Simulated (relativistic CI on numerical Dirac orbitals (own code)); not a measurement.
# What each ingredient does to the levels of Mt LXXXV

Base calculation: Dirac-Coulomb-Breit CI, KLI orbitals optimised for each configuration, model QED, unscaled Slater integrals.

Configuration list (outside the closed core [Ne]): 3s2 3p6 3d7, 3s2 3p5 3d8, 3s2 3p4 3d9, 3s 3p6 3d8, 3p6 3d9, 3s 3p5 3d9, 3s2 3p6 3d6 4s, 3s2 3p6 3d6 4p, 3s2 3p4 3d8 4s, 3s2 3p6 3d6 4d, 3s2 3p5 3d7 4s, 3s2 3p6 3d6 4f, 3s2 3p4 3d8 4p, 3s2 3p6 3d5 4s2, 3s2 3p5 3d7 4p, 3s2 3p6 3d6 5s. Levels of other configurations are missing.

Variants: (1) QED terms removed. Shifts of the energy above 3s2 3p6 3d7 4F_9/2, in eV, for the lowest level and the first level of each name with at least 55 % of one term (blank where a level changes its place among those of its configuration and J or its character, or is not in the variant):

```tsv
Level	Base	Δ(1)
3s2 3p6 3d7 4F_9/2	0.00	0.00
3s2 3p6 3d7 4F_7/2	425.11	-0.84
3s2 3p6 3d7 2H_11/2	445.45	-0.84
3s2 3p6 3d7 2F_7/2	461.39	-0.84
3s2 3p6 3d7 2F_5/2	467.41	-0.83
3s2 3p6 3d7 2D_3/2	500.71	-0.83
3s2 3p6 3d7 4F_5/2	860.61	-1.68
3s2 3p5 3d8 4G°_11/2	1006.11	+4.32
3s2 3p5 3d8 4F°_9/2	1036.62	+4.33
3s2 3p5 3d8 2P°_1/2	1059.23	+4.33
3s2 3p5 3d8 2P°_3/2	1085.18	+4.34
3s2 3p5 3d8 4G°_9/2	1442.52	+3.49
3s2 3p5 3d8 2H°_11/2	1472.75	+3.50
3s2 3p5 3d8 2G°_9/2	1507.69	+3.50
3s2 3p5 3d8 2F°_5/2	1530.25	+3.52
3s2 3p5 3d8 4D°_1/2	1915.52	+2.67
3s2 3p4 3d9 4F_9/2	2074.34	+8.55
3s2 3p4 3d9 2P_1/2	2092.53	+8.55
3s2 3p4 3d9 2D_5/2	2123.32	+8.55
3s2 3p4 3d9 4P_1/2	2539.92	+7.73
3s2 3p4 3d9 2D_3/2	2574.85	+7.73
```

At this charge energies of transitions that change n are usually good to better than 1 %, and those within a shell (Δn = 0) to a few per cent.

Ionisation energy from the two ground configurations alone: base 12101.9 eV. The NIST ASD value (theoretical) is 12100 eV.

LS names give the leading component of a level, which can be under half, so a name can repeat, a term be missing and a line seem to break the LS rules.

Of two timed runs behind this, the shorter took 1.9 s of wall time and the longer 2.5 s, on one thread (processor not recorded).
